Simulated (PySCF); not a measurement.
Isomers of C7H7OPS, mass 169.996 u with the commonest isotopes. Method used: PBE0/pcSseg-1 in PySCF (dipole) on a GFN2-xTB geometry, gas phase. One conformer each, none proved a minimum here; rigid rotors.

**Question.** Order these by rotational constant B, largest first.
A. `[CH:1]#[C:2][c:3]1[s:4][c:5]([CH3:6])[p:7][c:8]1[O:9][CH3:10]` with P7–C8–O9–C10 -1°
B. `[CH3:1][S:2][c:3]1[cH:4][cH:5][c:6]([CH:7]=[O:8])[p:9][cH:10]1` with C1–S2–C3–C4 -1°, C5–C6–C7–O8 180°
C. `[CH:1]#[C:2][c:3]1[p:4][c:5]([CH3:6])[o:7][c:8]1[S:9][CH3:10]` with O7–C8–S9–C10 -7°
D. `[CH3:1][S:2][c:3]1[cH:4][cH:5][cH:6][p:7][c:8]1[CH:9]=[O:10]` with C1–S2–C3–C4 -2°, P7–C8–C9–O10 0°

**Answer.** C (982.5 MHz), A (962.7 MHz), D (850.3 MHz), B (513.1 MHz).

**Question.** Order these by rotational constant A, smallest first.
A. `[CH:1]#[C:2][c:3]1[s:4][c:5]([CH3:6])[p:7][c:8]1[O:9][CH3:10]` with P7–C8–O9–C10 -1°
B. `[CH3:1][S:2][c:3]1[cH:4][cH:5][cH:6][p:7][c:8]1[CH:9]=[O:10]` with C1–S2–C3–C4 -2°, P7–C8–C9–O10 0°
C. `[CH:1]#[C:2][c:3]1[p:4][c:5]([CH3:6])[o:7][c:8]1[S:9][CH3:10]` with O7–C8–S9–C10 -7°
D. `[CH3:1][S:2][c:3]1[cH:4][cH:5][c:6]([CH:7]=[O:8])[p:9][cH:10]1` with C1–S2–C3–C4 -1°, C5–C6–C7–O8 180°

**Answer.** C (1150 MHz), A (1291 MHz), B (1441 MHz), D (2970 MHz).

**Question.** Order these by rotational constant C, smallest first.
A. `[CH3:1][S:2][c:3]1[cH:4][cH:5][c:6]([CH:7]=[O:8])[p:9][cH:10]1` with C1–S2–C3–C4 -1°, C5–C6–C7–O8 180°
B. `[CH:1]#[C:2][c:3]1[s:4][c:5]([CH3:6])[p:7][c:8]1[O:9][CH3:10]` with P7–C8–O9–C10 -1°
C. `[CH3:1][S:2][c:3]1[cH:4][cH:5][cH:6][p:7][c:8]1[CH:9]=[O:10]` with C1–S2–C3–C4 -2°, P7–C8–C9–O10 0°

**Answer.** A (438.7 MHz), C (536.7 MHz), B (555.3 MHz).

```csv
SMILES,point group,Ia (u·Å²),Ib (u·Å²),Ic (u·Å²),κ,μa (D),μb (D),μc (D)
CSc1cccpc1C=O,near Cs,350.65,594.35,941.65,-0.31,4.20,4.09,0.01
C#Cc1sc(C)pc1OC,Cs,391.43,524.97,910.07,0.11,0.97,0.84,0.01
CSc1ccc(C=O)pc1,–,170.15,985.03,1151.89,-0.94,4.80,3.32,0.00
C#Cc1pc(C)oc1SC,near Cs,439.45,514.39,946.63,0.46,0.03,3.15,0.13
```

Run times: 4 timed runs behind this (PBE0/pcSseg-1 NMR shielding; inputs of 17 atoms) took 46 to 94 s of wall time each, on one thread of various Arm Neoverse and Intel Xeon processors (where recorded). Some hosts were shared, so the times are rough.
